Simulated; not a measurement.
Reactions of C$_{3}$H$_{7}$F (`CC(C)F`).

Program: an electronic-structure code. Geometries: PBE0-D4/def2-TZVP. ΔE: electronic, gas phase. CBS: MP2 limit from def2 TZ/QZ plus the TZ coupled-cluster correction, frozen cores. This one scheme is used for every species, atoms too. Functionals use def2-TZVPP. B3LYP here is the variant with VWN-RPA as its local correlation; programs differ in this. No spin–orbit coupling; open shells (•) take unrestricted orbitals. Spin–orbit coupling would lower the free atoms: a little for C, F. Elements past krypton have def2 core potentials. For In, Sn outer-core shells are correlated without core-valence functions, so the limit isn't a true one: a few kJ/mol of doubt a bond, and 10 to 20 or more in all where bonds break to atoms. One conformer a species, not always the lowest.

| reaction | CCSD(T)/CBS(def2) (eV) |
| --- | --- |
| `CC(C)F` + `C[O][Sn]([OH])([F])[F]` → `C[O][Sn]([F])([F])[O]C` + `CCF` | 0.83 |
| `CC(C)F` → `C[CH]C`• + F• | 5.18 |
| `CC(C)F` + CH₃OH → `COC(C)F` + CH₄ | -0.10 |
| `CC(C)F` → 3 C• + F• + 7 H• | ? |
| `CC(C)F` + `C1CCC1` → `CC1CCC1` + `CCF` | 0.12 |
| `CC(C)F` + `[NH2][InH][OH]` → `CC(C)[O][InH][NH2]` + H–F | 0.07 |
| `CC(C)F` + `BOCC` → `BOC(C)C` + `CCF` | 0.02 |
| `CC(C)F` → `CCF` + `[CH2]` (triplet) | ? |
| `CC(C)F` → `CCCF` | 0.19 |
| `CC(C)F` + `[SiH3]N[SiH3]` → `CN([SiH3])[SiH3]` + `CCF` | ? |

**Question.** Fill in the missing values. (Estimate.)

**Answer.** Computed: `CC(C)F` → 3 C• + F• + 7 H•: +44.22 eV; `CC(C)F` → `CCF` + `[CH2]` (triplet): +4.71 eV; `CC(C)F` + `[SiH3]N[SiH3]` → `CN([SiH3])[SiH3]` + `CCF`: +0.62 eV.

Largest T1 diagnostic: 0.016, for `[NH2][InH][OH]`.

Wall-clock times of runs on species here (2 to 16 atoms): PBE0-D4/def2-TZVPP single point (19 runs), 0.15 to 5 s each on 2 to 4 threads, plus one NVIDIA H100 GPU for 2 of the runs; PBE0-D4/def2-TZVP vibrational analysis (18 runs), 1.2 s to 2.8 min each on 2 to 4 threads, plus one NVIDIA H100 GPU for 3 of the runs. They ran on various AMD EPYC, Arm Neoverse and Intel Xeon processors (where recorded). Some hosts and some GPUs were shared, so the times are rough. The program was a development build.
